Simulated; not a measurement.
Isoelectronic series with 19 electrons, all held in the configuration [Ar] 4s1, which need not be the ground one along the series. Method: scalar-relativistic Kohn-Sham, LDA (Slater exchange, Perdew-Wang correlation), spin-unpolarised, spherical densities, point nucleus; computed with a radial shooting solver on a logarithmic mesh with Libxc functionals. Total energies (hartree) and mean radii <r> (bohr):

| ion | E (hartree) | 4s | 3p |
|---|---|---|---|
| K | -600.55869 | 4.902 | 1.438 |
| Co8+ | -1366.96396 | 1.562 | 0.7178 |
| Br16+ | -2464.71854 | 0.9989 | 0.4855 |
| Tc24+ | -3904.01293 | 0.7369 | 0.3670 |
| Sb32+ | -5699.33764 | 0.5825 | 0.2944 |
| Pr40+ | -7869.9457 | 0.4797 | 0.2452 |
| Ho48+ | -10441.0310 | 0.4059 | 0.2095 |
| Re56+ | -13445.6188 | 0.3499 | 0.1823 |
| Bi64+ | -16927.6115 | 0.3056 | 0.1609 |
| Pa72+ | -20946.9317 | 0.2693 | 0.1435 |
| Es80+ | -25588.8417 | 0.2388 | 0.1291 |
| Bh88+ | -30982.5790 | 0.2124 | 0.1169 |

Cost: 12 timed runs behind this took 0.07 to 2.8 s of wall time each (median 0.07 s), on one thread of Arm Neoverse V2. The hosts were shared, so the times are rough.
